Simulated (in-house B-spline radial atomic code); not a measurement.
Checks on a self-consistent run for No+, [Xe] 4f14 5d10 5f14 6s2 6p5 6f1 7s1. Computed with a B-spline radial code for spherical atoms: Dirac-Hartree-Fock, average of configuration, Fermi nucleus of rms radius 5.89892 fm.

```
orbital        q       ε (Eh)     <1/r>         <r²>  small-component weight
  1s1/2        2  -5527.30848   149.405  0.000192863                  0.1628
  2s1/2        2  -1083.43214   38.7708   0.00278752                0.039239
  2p1/2        2  -1047.97211   38.8087   0.00187154                0.039502
  2p3/2        4   -809.39058   25.7006   0.00302279                0.031796
  3s1/2        2   -286.00068   13.9037    0.0181326                0.013672
  3p1/2        2   -269.69856   13.8226    0.0161123                0.013655
  3p3/2        4   -212.78106   10.3502    0.0220906                0.011399
  3d3/2        4   -187.72922   10.2322    0.0164002                0.011254
  3d5/2        6   -177.03934   9.61491    0.0179586                0.010727
  4s1/2        2    -79.21549   5.94578    0.0824047               0.0051341
  4p1/2        2    -71.56485   5.83925    0.0811582               0.0050384
  4p3/2        4    -55.80563   4.68335     0.105708                0.004223
  4d3/2        4    -43.83229   4.50438     0.102545               0.0039882
  4d5/2        6    -41.05268   4.28652         0.11               0.0037918
  5s1/2        2    -19.40185   2.67269     0.338949               0.0017549
  5p1/2        2    -16.13769   2.55827     0.361259               0.0016484
  5p3/2        4    -12.03749   2.12317     0.469817               0.0013398
  4f5/2        6    -25.28382   4.04312    0.0984145               0.0034262
  4f7/2        8    -24.51106   3.96161     0.101812               0.0033445
  5d3/2        4     -7.21363   1.90219     0.565796               0.0011146
  5d5/2        6     -6.59298   1.81311     0.611397               0.0010404
  5f5/2        6     -1.16662   1.32614       1.2003              0.00059499
  5f7/2        8     -1.07170   1.28274      1.29152               0.0005615
  6s1/2        2     -3.34910   1.11275      1.66009              0.00042955
  6p1/2   1.6667     -2.30179   1.00239      2.01735              0.00035746
  6p3/2   3.3333     -1.61086  0.805513      2.90372              0.00024369
  6f5/2  0.42857     -0.12641  0.129377      86.2903              4.0799e-06
  6f7/2  0.57143     -0.12634  0.129315      86.5017              4.1781e-06
  7s1/2        1     -0.61648  0.390886      11.3577              5.7623e-05
```

Electron-electron repulsion V_ee = 12894.5186 hartree.

What total energy follows from the eigenvalues?

The eigenvalues count the repulsion twice, so E = Σqε - V_ee = -23844.745 - 12894.519 = -36739.264 hartree; the run printed -36739.264.

Does the Dirac virial theorem hold?

For a point nucleus E = -2c²Σq·w, with w the small-component weight. Here Σq·w = 0.9764 and c = 137.0360, so the ratio E/(-2c²Σq·w) is 1.001853; the finite nucleus accounts for the departure from 1.

What diamagnetic shielding (Lamb formula) and susceptibility (Langevin formula) do the radii give?

σ = (α²/3)Σq<1/r> = 956.997/(3·137.036²) = 16987 ppm, and χ = -0.79199×10⁻⁶·Σq<r²> = -114.4×10⁻⁶ cm³/mol with Σq<r²> = 144.45 bohr². Both are non-relativistic formulas without the paramagnetism of open shells; for so heavy an element the full relativistic shielding is larger by tens of per cent and can be twice as large.

Time and hardware: the run behind this needed 2.2 s on one thread (processor not recorded).
